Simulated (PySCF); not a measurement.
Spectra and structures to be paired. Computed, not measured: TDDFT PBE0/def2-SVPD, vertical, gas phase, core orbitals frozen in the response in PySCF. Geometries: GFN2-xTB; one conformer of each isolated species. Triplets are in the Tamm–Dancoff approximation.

A. `C=C[C@](C)(F)Cl`
B. `C=C=C=CC(=C)F`
C. `C#C[C@@H](F)C#CC`
D. `C#C[C@]1(F)[C@@H]2C[C@@H]21`
E. `C#C[C@@H]1CC=C1F`

Lowest singlet levels (six at most, fewer where fewer were computed) with oscillator strengths:

1. 204 nm (f 0.000); 187 nm (f 0.004); 177 nm (f 0.000); 175 nm (f 0.028); 164 nm (f 0.000); 160 nm (f 0.043); T1 5.21 eV
2. 317 nm (f 0.000); 275 nm (f 0.842); 224 nm (f 0.000); 219 nm (f 0.024); 195 nm (f 0.007); 181 nm (f 0.000); T1 2.14 eV
3. 190 nm (f 0.004); 186 nm (f 0.022); 184 nm (f 0.007); 177 nm (f 0.001); 175 nm (f 0.037); 171 nm (f 0.015); T1 4.50 eV
4. 215 nm (f 0.005); 204 nm (f 0.012); 195 nm (f 0.030); 183 nm (f 0.012); 181 nm (f 0.012); 174 nm (f 0.019); T1 4.97 eV
5. 192 nm (f 0.073); 182 nm (f 0.068); 175 nm (f 0.131); 163 nm (f 0.064); 157 nm (f 0.092); 155 nm (f 0.054); T1 4.29 eV

Task: Match each spectrum to its molecule.

Result: 1 = D, 2 = B, 3 = E, 4 = C, 5 = A.
- A: S1 at 6.46 eV, HOMO→LUMO (48%), HOMO-1→LUMO (40%); Löwdin shares by element: HOMO carbon 66% or more, chlorine 22%; LUMO carbon 62% or more, chlorine 22% (atoms not listed hold the other 16%); HOMO -8.10 and LUMO -0.73 eV.
- B: S1 at 3.91 eV, HOMO-1→LUMO (99%); Löwdin shares by element: HOMO carbon 68% or more (atoms not listed hold the other 32%); LUMO carbon 67% or more (atoms not listed hold the other 33%); HOMO -6.68 and LUMO -2.23 eV; point group Cs, 3 of its 6 listed states under f = 0.0005.
- C: S1 at 5.76 eV, HOMO→LUMO (84%); Löwdin shares by element: HOMO carbon 84% or more (atoms not listed hold the other 16%); LUMO carbon 63% or more (atoms not listed hold the other 37%); HOMO -7.79 and LUMO -0.42 eV.
- D: S1 at 6.07 eV, HOMO→LUMO (92%); Löwdin shares by element: HOMO carbon 81% or more (atoms not listed hold the other 19%); LUMO carbon 65% or more, fluorine 9% (atoms not listed hold the other 26%); HOMO -7.79 and LUMO 0.23 eV; point group Cs, 3 of its 6 listed states under f = 0.0005.
- E: S1 at 6.53 eV, HOMO-1→LUMO+1 (17%), HOMO-2→LUMO (17%), HOMO→LUMO (13%); Löwdin shares by element: HOMO carbon 65% or more, fluorine 10% (atoms not listed hold the other 25%); LUMO carbon 55% or more, hydrogen 7% or more, fluorine 7% (atoms not listed hold the other 31%); HOMO -7.47 and LUMO 0.23 eV.
A and E have S1 within 0.08 eV of each other; their strongest listed levels stand at 7.08 eV (f 0.131) and 7.09 eV (f 0.037).

Run times: 5 timed runs behind this (TDDFT PBE0/def2-SVPD; inputs of 12 atoms) took 30 to 96 s of wall time each (median 42 s), on one thread of Arm Neoverse N1 or Intel Xeon at 2.5 GHz. The hosts were shared with other jobs, which can slow a run.
